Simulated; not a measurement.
Problem. Charge is removed step by step from the 5p down level of Bi3+, starting from [Kr] 4d10 4f14 5s2 5p(up 3, down 3) 5d10 6s2. Code: a radial shooting solver on a logarithmic mesh with Libxc functionals. Model: scalar-relativistic Kohn-Sham, PBE, spin-polarised, spherical densities, point nucleus. At the starting occupation the eigenvalue is -123.83 eV. Estimate the energy to remove one whole electron from this level, the eigenvalue at the end, and how far E(n) bends from a straight line.

Solution. Delta-SCF 132.85 eV; final eigenvalue -142.29 eV; the deviation from the straight line is -2.306 eV at 0.5 electron removed, the largest on the grid computed. Slater's transition state (half an electron removed) gives 132.95 eV. Integrating minus the eigenvalue over the occupation (Janak's theorem) gives 132.98 eV. In this scalar-relativistic scheme the density is built from large components alone, so the theorem holds only approximately. The mean slope of the eigenvalue, de/dn, is 18.5 eV per electron.

Time and hardware: 5 timed runs behind this needed 0.3 to 0.31 s of wall time each (median 0.3 s), on one thread (processor not recorded).
